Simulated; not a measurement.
The numbers below are computed, except where a source is named.
Species: the einsteinium ion Es3+. Configuration: [Rn] 5f10. Code: a radial shooting solver on a logarithmic mesh with Libxc functionals. Model: scalar-relativistic Kohn-Sham, BLYP, spin-polarised, spherical densities, point nucleus; open shells are filled with parallel spins first (spin-orbit coupling, left out, can overturn this in heavy ions).

Local quantities along the radius. ELF = 1/(1 + alpha^2) is the electron localisation function; alpha = (tau - tau_W)/tau_unif compares the Pauli kinetic energy density with that of the uniform gas (summed over spins). tau is taken from the large components.

```
   r/bohr * ELF (the largest magnitude, 1, reaches the edge; | marks zero)
 0.001101 |                                                      *
 0.001505 |                                                      *
 0.002056 |                                                      *
 0.002808 |                                                      *
 0.003836 |                                                      *
 0.005241 |                                                     *
  0.00716 |                                                   *
 0.009782 |                                          *
  0.01336 |                        *
  0.01826 |                  *
  0.02494 |                             *
  0.03407 |                                        *
  0.04655 |                                   *
   0.0636 |                   *
  0.08688 |                            *
   0.1187 |                                     *
   0.1622 |                    *
   0.2215 |                           *
   0.3026 |                                      *
   0.4102 |                   *
   0.5603 |                           *
   0.7655 |                                *
    1.046 |                       *
    1.429 |                            *
    1.952 |                        *
    2.667 |      *
    3.643 *
    4.977 *
```

On this mesh the ELF has minima near r = 0.018, 0.064, 0.19, 0.48, 1.0 bohr, which separate the shells, and maxima near 0.034 (0.74), 0.12 (0.70), 0.30 (0.71), 0.66 (0.64), 1.7 (0.54).

Self-consistent cycle (total energy in hartree, residual of the potential): 1: -33799.89601, 3e+01; 2: -33827.27255, 1e+01; 3: -33831.30875, 2e+00; 4: -33830.43802, 1e+00; 5: -33830.78773, 4e-01; 6: -33830.83613, 8e-02; 7: -33830.83897, 3e-03; 8: -33830.83903, 5e-03; 9: -33830.83907, 5e-04; 10: -33830.83907, 3e-04; 11: -33830.83907, 1e-04; 12: -33830.83907, 9e-06; 13: -33830.83907, 1e-07; 14: -33830.83907, 2e-08; 15: -33830.83907, 1e-08.

The run behind this took 0.55 s on one thread of Arm Neoverse N1. The host was shared, so the time is rough.
